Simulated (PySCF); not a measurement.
## Electric field gradients and quadrupole coupling constants

C6H10GaNS.
Z-matrix (Å and degrees, PBE0-D3(BJ)/def2-SVP geometry), rows numbered from 1:
```
C 
S   1  1.8138
C   2  1.7797  1   99.15
C   3  1.3973  2  120.83  1   -88.84
C   4  1.3891  3  118.91  2  -179.08
N   5  1.3360  4  122.14  3     0.24
Ga  6  2.1267  5  120.21  4  -177.26
C   6  1.3358  5  119.49  4     0.47
C   8  1.3896  6  122.19  5    -0.55
H   1  1.0989  2  111.25  3   -61.71
H   1  1.0990  2  111.29  3    61.48
H   1  1.0990  2  106.02  3   179.87
H   4  1.0912  3  120.55  2     0.56
H   5  1.0935  4  121.77  3   179.71
H   7  1.5846  6   99.59  5    89.36
H   7  1.5845  6   98.38  5  -151.19
H   7  1.5847  6   98.31  5   -30.08
H   8  1.0935  6  116.10  5   179.08
H   9  1.0912  3  120.56  2    -0.69
```

Field gradients from the PBE0/pcSseg-1 density (PySCF, non-relativistic), principal values in atomic units, ordered |Vxx| ≤ |Vyy| ≤ |Vzz|:

```
atom      Vxx      Vyy      Vzz
  S2   0.7017   2.5743  -3.2760
  N6   0.2816   0.4399  -0.7216
 Ga7  -1.3056  -1.3109   2.6164
```

Q: Find the asymmetry η = (Vxx − Vyy)/Vzz and the couplings χ = eQV/h (234.96 MHz × Q in barn × V in au), with Q(33S) = −0.0678 b, Q(14N) = 0.02044 b, Q(69Ga) = 0.171 b.

A: 
```csv
atom,environment,nucleus,η,χzz (MHz),χxx (MHz),χyy (MHz)
S2,sulfide sulfur,33S,0.57,52.19,-11.18,-41.01
N6,nitrogen bonded to 2 C and Ga,14N,0.22,-3.465,1.353,2.113
Ga7,gallium bonded to N and 3 H,69Ga,0.00,105.1,-52.5,-52.7
```

The gradient is axial or nearly so (η below 0.05) at Ga7. 

Q: What is Vzz at Ga7 in SI units (1 au = 9.71736 × 10²¹ V/m²)?

A: 2.6164 au = 25.425 × 10²¹ V/m².

Q: And the gradient at the other heavy atoms, for which no coupling is worked out here?

A: 
```
atom                          environment  Vzz (au)     η
  C1                      S-methyl carbon     0.292  0.06
  C3          substituted aromatic carbon    -0.310  0.99
  C4                   aromatic CH carbon     0.319  0.07
  C5  aromatic CH next to a ring nitrogen     0.348  0.69
  C8  aromatic CH next to a ring nitrogen     0.348  0.68
  C9                   aromatic CH carbon     0.320  0.07
```

Were the hydrogens deuterons (Q(2H) = 0.00286 b), χzz would run from 71 kHz (H17, H16 and H15) to 202 kHz (H13 and H19).

Isolated species at its PBE0-D3(BJ)/def2-SVP geometry (one conformer only). The calculation is non-relativistic, for gallium too. These gradients aren't converged with respect to the basis.

Time and hardware: the PBE0/pcSseg-1 NMR shielding run behind this (19 atoms in its input) needed 68 s of wall time on one thread of Arm Neoverse V1, with a peak memory of 1.1 GiB. The host was shared with other jobs.
